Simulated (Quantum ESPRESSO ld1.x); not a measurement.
The fermium ion Fm80+, 20 electrons, occupied as [Ar] 3d2 (the NIST ground configuration). Calculated with ld1.x of Quantum ESPRESSO 7.5: Dirac Kohn-Sham, PBEsol, spin-unpolarised, spherical densities, point nucleus; open shells are shared between the two j in proportion to 2j + 1.

Normalised radial functions P(r) = r R(r) (large component), r in bohr:

```
   r/bohr * 2p1/2, o 3p3/2 (the largest magnitude, 4.54, reaches the edge; | marks zero, & curves that meet)
  0.00164                             o  *
 0.002035                             o  *
 0.002506                             |o  *
  0.00311                             |o   *
  0.00386                             |o    *
  0.00479                             | o     *
 0.005945                             | o      *
 0.007379                             |  o        *
 0.009158                             |   o         *
  0.01127                             |    o           *
  0.01399                             |      o            *
  0.01737                             |        o             *
  0.02155                             |         o              *
  0.02675                             |          o               *
   0.0332                             |          o               *
  0.04121                             |        o               *
  0.05073                             |    o               *
  0.06297                            o|               *
  0.07815                    o        |          *
  0.09699              o              |     *
   0.1204           o                 |  *
   0.1494            o                |*
   0.1854                 o           *
   0.2283                      o      *
   0.2833                          o  *
   0.3516                            o*
   0.4364                             &
```

2p1/2: eigenvalue -33567 eV, 0 radial nodes, <r> = 0.0392 bohr, 90 % of the charge inside 0.0672 bohr. 3p3/2: eigenvalue -11407.7 eV, 1 radial node at r = 0.0602 bohr, <r> = 0.132 bohr, 90 % of the charge inside 0.197 bohr.

Timing: the run behind this took 0.6 s (wall time) on one thread (processor not recorded).
